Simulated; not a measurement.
CH7FSi2, SMILES `F[SiH2]C[SiH3]`. Total charge 0; spin multiplicity 1.

Cartesian coordinates in Å:
```
F -1.0348 -2.7126 -0.3089
Si -0.4214 -1.3051 -0.7718
C -0.1743 -0.2110 0.7023
Si 0.5480 1.4770 0.3165
H 0.8692 -1.5870 -1.4475
H -1.3797 -0.6995 -1.7292
H -1.1381 -0.0685 1.2035
H 0.4899 -0.7171 1.4116
H 0.7050 2.2722 1.5623
H -0.3447 2.2195 -0.6123
H 1.8809 1.3321 -0.3264
```

(1) What are the harmonic wavenumbers in cm⁻¹ at PBE0-D4/def2-TZVP (finite differences of forces, unscaled)? (Estimate.)

(2) Is this a minimum?

(3) Give the ideal-gas thermochemistry at 298.15 K and 1 bar (rigid rotor, harmonic oscillator; point group Cs, symmetry number 1).

Answers

(1) The program gave: 41, 102, 133, 252, 458, 554, 562, 717, 733, 779, 832, 864, 904, 937, 948, 952, 970, 1022, 1071, 1389, 2223, 2226, 2228, 2237, 2240, 3053, 3111.

(2) Yes, all 27 modes are real.

(3) Zero-point energy 188.6 kJ/mol; H(298) − E = 209.3 kJ/mol; entropy 347.1 J/(mol·K), of which translation 165.5, rotation 110.5, vibration 71.1; G(298) − E = 105.8 kJ/mol. Modes under 100 cm⁻¹ are hindered rotations or soft bends, so the harmonic entropy is rough.

Wall times of runs on this molecule (11 atoms): PBE0-D4/def2-TZVP relaxation, 13 s; PBE0-D4/def2-TZVP vibrational analysis, 92 s. They ran on 4 threads of AMD EPYC 7B13. The hosts were shared, so the times are rough. The program was a development build.
